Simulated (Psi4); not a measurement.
F₃Te (SMILES F[Te](F)F), doublet, geometry from GFN2-xTB (the spin is typed, not shown lowest) (all electrons, no relativity).

Input for Psi4:
```
memory 2 GB

molecule {
0 2
Te   -0.02303119   -0.20998681    0.25384591
F    -1.85637227   -0.22488197   -0.59006750
F     0.03390534    1.30408449   -0.92930113
F     1.95553606    0.13405462    0.05270334
}

set {
  basis 3-21g
  reference uks
  scf_type pk
}

energy('b3lyp')
print_variables()
```

Problem. What does this run give for the nuclear repulsion energy, number of basis functions, total energy?

Solution. 
nuclear repulsion energy: 420.2000 Eh
number of basis functions: 60
total energy: -6883.6940 Eh

These values belong to the state on which the SCF converged, which isn't shown to be the lowest.
